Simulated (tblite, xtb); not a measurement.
C$_{3}$H$_{11}$AlO, charge -1, doublet, at the geometry of the source list (GFN-xTB shapes and energies of metal compounds can be far from the true ones) (a state made from the parent by changing its charge; the spin is typed, not shown lowest). Base run: GFN1-xTB in xtb.

The xtb input:
```
$ xtb mol.xyz --gfn 1 --chrg -1 --uhf 1 --json

# file mol.xyz
16

Al     0.10960000    -0.11830000    -0.09920000
C      1.11410000     1.39920000    -0.95560000
H      1.80290000     1.01080000    -1.71340000
H      1.74210000     1.95750000    -0.25210000
H      0.49810000     2.14440000    -1.47530000
C      1.07960000    -1.12560000     1.33950000
H      1.43320000    -0.50290000     2.17090000
H      1.97280000    -1.62070000     0.94490000
H      0.47390000    -1.92070000     1.78840000
C     -1.33550000    -1.05110000    -1.13940000
H     -1.96270000    -0.38920000    -1.75070000
H     -2.02020000    -1.64000000    -0.51910000
H     -0.89510000    -1.76390000    -1.84420000
O     -1.12560000     0.94590000     1.03830000
H     -2.07790000     0.97520000     0.91980000
H     -0.80930000     1.69930000     1.54730000
```

Programs used: tblite, xtb; a row that names a program was run with it.

Each row names what was changed in the base input (with any setting that the change needs).

| change | ΔE vs base (kcal/mol) | G_solv (kcal/mol) | SCF cycles |
|---|---|---|---|
| base | 0.000 | - | 11 |
| etemp = 1000 | -0.025 | - | 11 |
| etemp = 3000 | -2.09 | - | 11 |
| alpb = ether | -38.85 | -39.36 | 11 |
| gbsa = acetonitrile | -55.31 | -56.57 | 9 |
| file = coord | 0.000 | - | 11 |
| program = tblite; method = gfn1; option = (--alpb, water) | -46.38 | - | - |

ALPB and GBSA are two models with their own fitted parameters for each solvent, which aren't always the measured dielectric constant.
